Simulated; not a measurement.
Reaction (redistribution): `CB[NH][AlH][CH3]` + `CC[TeH]` → `[CH3][AlH][CH2][TeH]` + `CBNC`

Gas-phase electronic energies from the program, PBE0-D4/def2-TZVP geometries. CCSD(T)/CBS adds triple-zeta CCSD(T) − MP2 to the extrapolated MP2 energy (def2 sets, frozen cores). DFT in def2-TZVPP. B3LYP here is the variant with VWN-RPA as its local correlation; programs differ in this. def2 core potentials past Kr. For Te outer-core shells are correlated without core-valence functions, which leaves a few kJ/mol of doubt a bond. Each species was taken in one conformer, which may not be the lowest. Close contacts that the SMILES don't draw, and that count in the energies: Te···Al 2.86 Å in `[CH3][AlH][CH2][TeH]`.

Q: Is it downhill or uphill in electronic energy at CCSD(T)/CBS, and by how much? (An estimate is asked.)

A: the program gave: Uphill: ΔE = +19.3 kcal/mol.

Q: What do these levels give: r2SCAN-D4, PBE0-D4, B3LYP-D4, ωB97X-V, ωB97M-V, HF/def2-TZVPP? (An estimate is asked.)

A: Computed: r2SCAN-D4 18.1, PBE0-D4 17.4, B3LYP-D4 19.8, ωB97X-V 19.9, ωB97M-V 19.6, HF/def2-TZVPP 24.2 kcal/mol.

Largest T1 diagnostic among the species: 0.011.

From PBE to PBE0 (25 % exact exchange), in def2-TZVPP and without D4, ΔE moves by +1.3 kcal/mol. In def2-TZVPP, CCSD(T) changes the Hartree–Fock value by −4.4 kcal/mol (the triples alone add −1.0 kcal/mol) and MP2 changes it by −3.7 kcal/mol.

Wall-clock times of runs on species here (9 to 14 atoms): PBE0-D4/def2-TZVPP single point (4 runs), 2.9 to 3.4 s each; wB97X-V/def2-TZVPP single point (4 runs), 8 to 11 s each; wB97M-V/def2-TZVPP single point (4 runs), 12 to 15 s each; CCSD(T)/def2-TZVPP single point (4 runs), 1.9 to 3.5 min each. They ran on 2 to 4 threads of Arm Neoverse V1 or Arm Neoverse V2 (where recorded). Some hosts were shared, so the times are rough. The program was a development build.
